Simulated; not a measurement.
```yaml
crystal:
  periodic: [false, false, false]
  atoms:
    - {symbol: N, position_ang: [-0.802285, 0.338672, 0.368946]}
    - {symbol: C, position_ang: [0.671891, 0.832136, 0.432933]}
    - {symbol: O, position_ang: [1.403408, -0.069795, -0.356507]}
    - {symbol: Al, position_ang: [0.157323, -1.261276, -0.751017]}
    - {symbol: H, position_ang: [-1.378560, 0.945999, -0.062160]}
    - {symbol: H, position_ang: [-1.112008, 0.067037, 1.250527]}
    - {symbol: H, position_ang: [0.978793, 0.891177, 1.476799]}
    - {symbol: H, position_ang: [0.654156, 1.866658, 0.010841]}
    - {symbol: H, position_ang: [-0.443038, -1.133136, -2.283425]}
    - {symbol: H, position_ang: [0.016193, -2.609498, 0.054450]}
basis:
  gaussian: {orbitals: "6-31G*"}
hamiltonian: {xc: {name: HSE06}}
accuracy: high
multiplicity: 3
```

```sh
$ dft run in.yaml --threads 2 --pin off --events-out ev --progress --plain --max-ram 4352MiB
```

Shortened log:

```
Error: YAML parse error: error: line 18 column 1: unknown field `multiplicity`, expected one of crystal, accuracy, basis, kpoints, hamiltonian, magnetization, projection, total_charge, correlation, batch, efield, external_charges, scf, relax, neb, saddle, md, ramp, phonons, dielectric, real_time, elastic, magnetic_configurations, gw, evaluate, workflow, output, checkpoint, execution
16 | hamiltonian: {xc: {name: HSE06}}
17 | accuracy: high
18 | multiplicity: 3
```

Problem. What is wrong with this run?

Solution. The input holds a key that doesn't belong there. The program refused the input.

HSE06 is defined as in plane-wave codes.
